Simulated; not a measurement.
Basis sets compared for RhCl diphenylporphyrin (C₃₂H₂₀ClN₄Rh). The state is a singlet with charge 0. Geometry PBE-D4/def2-SVP. The program on 4 threads of AMD EPYC 7R13 on a shared host and a share (37 GiB) of an NVIDIA H100 80GB HBM3; times are rough, and most runs start from earlier orbitals.

Cartesian coordinates in Å:
```
C 6.717 -3.947 0.187
C 5.532 -4.616 -0.157
C 4.315 -3.919 -0.194
C 4.271 -2.544 0.111
C 5.464 -1.878 0.455
C 6.681 -2.577 0.492
C 2.973 -1.800 0.071
C 2.597 -1.200 -1.142
C 3.383 -1.247 -2.357
C 2.696 -0.532 -3.304
C 1.489 -0.049 -2.671
N 1.436 -0.482 -1.361
C 0.523 0.734 -3.303
C -0.659 1.205 -2.733
C -1.644 2.002 -3.428
C -2.644 2.272 -2.530
C -2.270 1.640 -1.282
N -1.066 0.978 -1.433
C -3.030 1.701 -0.102
C -4.316 2.465 -0.136
C -4.339 3.839 0.177
C -5.546 4.553 0.145
C -6.742 3.904 -0.201
C -6.726 2.535 -0.514
C -5.520 1.820 -0.482
C -2.658 1.094 1.108
C -3.433 1.160 2.329
C -2.732 0.468 3.283
C -1.531 -0.024 2.648
N -1.512 0.350 1.319
C -0.545 -0.771 3.291
C 0.618 -1.276 2.710
C 1.609 -2.062 3.409
C 2.596 -2.355 2.504
C 2.210 -1.745 1.248
N 0.991 -1.110 1.391
H 7.672 -4.494 0.216
H 5.554 -5.690 -0.397
H 3.383 -4.439 -0.463
H 5.430 -0.804 0.693
H 7.607 -2.046 0.762
H 4.341 -1.768 -2.457
H 2.970 -0.342 -4.348
H 0.709 1.001 -4.353
H -1.568 2.309 -4.478
H -3.563 2.847 -2.685
H -3.399 4.343 0.447
H -5.552 5.626 0.391
H -7.689 4.465 -0.226
H -7.661 2.020 -0.785
H -5.503 0.747 -0.726
H -4.394 1.676 2.428
H -2.997 0.295 4.333
H -0.701 -0.987 4.358
H 1.544 -2.351 4.464
H 3.513 -2.933 2.657
Rh 0.009 0.016 0.005
Cl 1.103 1.921 0.618
```

In the def2 sets Rh takes a core potential; there is no spin–orbit coupling. Single mean-field runs in def2-SVP, def2-TZVP are fitted with def2-universal-jkfit. The restricted singlet is unstable towards broken spin symmetry in Hartree–Fock (as tested in another run); at PBE-D4/def2-TZVP, PBE0-D4/def2-SVP, PBE0-D4/def2-TZVP this wasn't settled.

Binding counts from free atoms (C triplet, N quartet, H doublet, Rh quartet, Cl doublet) in the same basis, without a counterpoise term.

| level | functions | energy (Eh) | HOMO (eV) | LUMO (eV) | binding per atom (eV) | wall time |
| --- | --- | --- | --- | --- | --- | --- |
| PBE-D4/def2-SVP | 653 | -2018.3661 | -4.99 | -3.63 | 5.73 | 4.4 s |
| PBE0-D4/def2-SVP | 653 | -2018.4275 | -5.82 | -2.74 | 5.57 | 5.5 s |

Question: Estimate the rows for PBE-D4/def2-TZVP (with forces), PBE0-D4/def2-TZVP.

Answer: 
| level | functions | energy (Eh) | HOMO (eV) | LUMO (eV) | binding per atom (eV) | wall time |
| --- | --- | --- | --- | --- | --- | --- |
| PBE-D4/def2-TZVP (with forces) | 1313 | -2020.0619 | -5.07 | -3.73 | 5.63 | 9 s |
| PBE0-D4/def2-TZVP | 1313 | -2020.1108 | -5.82 | -2.81 | 5.47 | 7.5 s |
